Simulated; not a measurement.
Reaction (formal exchange of groups at the Si–Si bond): `N[SiH2][SiH](F)S` + `CSS` → `N[SiH2]SS` + `C[SiH](F)S`

Computed with an electronic-structure code on PBE0-D4/def2-TZVP structures; ΔE is electronic, products minus reactants. CCSD(T)/CBS adds triple-zeta CCSD(T) − MP2 to the extrapolated MP2 energy (def2 sets, frozen cores). Functionals use def2-TZVPP. Each species was taken in one conformer, which may not be the lowest.

| level | ΔE (kJ/mol) | difference from CCSD(T)/CBS |
| --- | --- | --- |
| PBE0-D4 | -118.4 | 11.2 |
| ωB97X-V | -123.0 | 6.6 |
| r2SCAN | -126.0 | 3.6 |
| PBE0 | -118.6 | 11.0 |
| HF/def2-TZVPP | -135.8 | -6.2 |
| MP2/def2-TZVPP | -136.7 | -7.1 |
| SCS-MP2/def2-TZVPP | -133.3 | -3.7 |
| CCSD/def2-TZVPP | -129.9 | -0.3 |
| HF/def2-QZVPP | -136.4 | -6.8 |
| HF/CBS(def2) | -136.5 | -6.9 |
| CCSD(T)/CBS | -129.6 | 0 |

Largest T1 diagnostic among the species: 0.012.

From PBE to PBE0 (25 % exact exchange), in def2-TZVPP and without D4, ΔE moves by −7.5 kJ/mol.

CCSD(T)/CBS has its own doubt, a few kJ/mol and more with outer-core shells, so smaller differences from it don't rank the levels.

Wall times of runs on species here (7 to 11 atoms): PBE0-D4/def2-TZVPP single point (4 runs), 2.2 to 4.6 s each on 2 to 4 threads; PBE0-D4/def2-TZVP vibrational analysis (3 runs), 57 s to 2.7 min each on 2 threads. They ran on Arm Neoverse V1 or Arm Neoverse V2 (where recorded). Some hosts were shared, so the times are rough. The program was a development build.
